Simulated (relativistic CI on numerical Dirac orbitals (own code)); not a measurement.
**Energy levels of Lv CVI**

Computed by Dirac-Coulomb-Breit CI, KLI orbitals optimised for each configuration, QED by a radiative potential, unscaled Slater integrals (own radial code, finite nucleus).

CI space (outside the closed core [Ne]): 3s, 3p, 3d, 4s, 4p, 4d, 4f, 5s, 5p, 5d, 5f, 5g, 6s, 6p, 6d. Levels of other configurations are missing.

The lowest level is 3s 2S_1/2, with 100 % of that term; Hund's rules for 3s give 2S with J = 1/2, in agreement.

```tsv
No.	Configuration	Term	J	E (eV)	%	Landé g	jj configuration (%)
1	3s	2S	1/2	0.0	100	1.943	3s (100)
2	3p	2P°	1/2	300.4	100	0.606	3p1/2 (100)
3	3p	2P°	3/2	4085.5	100	1.295	3p3/2 (100)
4	3d	2D	3/2	4410.3	100	0.761	3d3/2 (100)
5	3d	2D	5/2	5068.6	100	1.165	3d5/2 (100)
6	4s	2S	1/2	10583.6	100	1.971	4s (100)
7	4p	2P°	1/2	10702.9	100	0.634	4p1/2 (100)
8	4p	2P°	3/2	12238.8	100	1.312	4p3/2 (100)
9	4d	2D	3/2	12361.3	100	0.778	4d3/2 (100)
10	4d	2D	5/2	12646.1	100	1.180	4d5/2 (100)
11	4f	2F°	5/2	12699.3	100	0.837	4f5/2 (100)
12	4f	2F°	7/2	12824.6	100	1.124	4f7/2 (100)
13	5s	2S	1/2	15162.5	100	1.983	5s (100)
14	5p	2P°	1/2	15220.6	100	0.646	5p1/2 (100)
15	5p	2P°	3/2	15984.1	100	1.320	5p3/2 (100)
16	5d	2D	3/2	16043.7	100	0.786	5d3/2 (100)
17	5d	2D	5/2	16190.4	100	1.188	5d5/2 (100)
18	5f	2F°	5/2	16217.2	100	0.844	5f5/2 (100)
19	5f	2F°	7/2	16281.9	100	1.131	5f7/2 (100)
20	5g	2G	7/2	16285.2	100	0.876	5g7/2 (100)
21	5g	2G	9/2	16322.9	100	1.099	5g9/2 (100)
22	6s	2S	1/2	17536.4	100	1.989	6s (100)
23	6p	2P°	1/2	17568.8	100	0.653	6p1/2 (100)
24	6p	2P°	3/2	18000.8	100	1.325	6p3/2 (100)
25	6d	2D	3/2	18034.3	100	0.790	6d3/2 (100)
26	6d	2D	5/2	18119.2	100	1.192	6d5/2 (100)
```

Energies count from the lowest computed level; ° marks odd parity. Filled j subshells are mostly left out of the jj labels.

The mean weight of the leading LS term, summed over parents, in these 26 levels is 100 %, and that of the leading jj configuration (from the same eigenvectors) 100 %.

At this charge energies of transitions that change n are usually good to better than 1 %, and those within a shell (Δn = 0) to a few per cent.

The calculation behind this took 0.88 s of wall time on one thread (processor not recorded).
